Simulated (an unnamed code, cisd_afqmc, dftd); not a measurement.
Reaction: C5H7N (2-methyl-1H-pyrrole, SMILES Cc1ccc[nH]1) → C5H7N (3-methyl-1H-pyrrole, SMILES Cc1cc[nH]c1)
Each species at its own B3LYP-D3(BJ)/def2-TZVP minimum (unnamed code).

Quantity: isomerisation energy (enthalpy at 298 K, B3LYP-D3(BJ) rigid-rotor harmonic-oscillator terms), in kJ/mol. Open shells are spin-unrestricted; no spin-orbit coupling. Cores are frozen in correlated methods. Rows without X2C or -DK are non-relativistic. The Monte Carlo rows (phaseless AFQMC, CISD trial, step 0.005/hartree) carry one-sigma bars that omit the constraint's bias. Outlying blocks are dropped, and bars are widened where a walk drifts. Over all cases where full CI ran beside it in this data, AFQMC minus full CI had a median of +0.1 mEh and passed +0.4 mEh in a tenth of the cases. CBS(X,Y): correlation extrapolated as X^-3, Hartree-Fock from the larger set. A bracket is a step between two methods taken in the basis named. Functionals run without relativity, which enters their misses. Double hybrids freeze cores in their MP2 part. 'core' is core correlation in cc-pwCVTZ, 'X2C' scalar relativity in cc-pVTZ-DK, both at CCSD(T).

From measured enthalpies of formation at 298 K: -0.9 kcal/mol (CRC Handbook, as tabulated in the package chemicals). The calculations leave out spin-orbit terms. This tabulated value is doubtful: every level gives the opposite sign, and all but the Monte Carlo rows lie 8.5 to 9.7 kJ/mol above it. So uniform an offset, from PBE to CCSD(T) at the basis-set limit, for two closely similar closed-shell isomers points to the tabulated enthalpies rather than to the methods, so the last column should not be read as the methods' accuracy.

```tsv
level	program	isomerisation energy (kJ/mol)	difference from that value (kJ/mol)
PBE/def2-TZVPD	unnamed code	5.1	8.9
PBE0/def2-TZVPD	unnamed code	5.5	9.3
wB97X-V/def2-TZVPD	unnamed code	5.6	9.4
B2PLYP-D4/def2-TZVPD	unnamed code + dftd4	5.4	9.2
B2PLYP/def2-TZVPD	unnamed code	5.4	9.2
MP2/cc-pVDZ	unnamed code	4.7	8.5
CCSD/cc-pVDZ	unnamed code	5.0	8.8
CCSD/CBS(cc-pVTZ,cc-pVQZ)	unnamed code	5.9	9.7
CCSD(T)/cc-pVDZ	unnamed code	4.8	8.6
CCSD(T)/cc-pVQZ	unnamed code	5.7	9.5
CCSD(T)/CBS(cc-pVTZ,cc-pVQZ) + core + X2C	unnamed code	5.8	9.6
AFQMC/CISD/cc-pVTZ	cisd_afqmc	3.3 ± 4.5	7.1
CCSD(T)/CBS(cc-pVTZ,cc-pVQZ) + [AFQMC/CISD - CCSD(T)]/cc-pVTZ + core + X2C	unnamed code + cisd_afqmc	3.6 ± 4.5	7.4
```
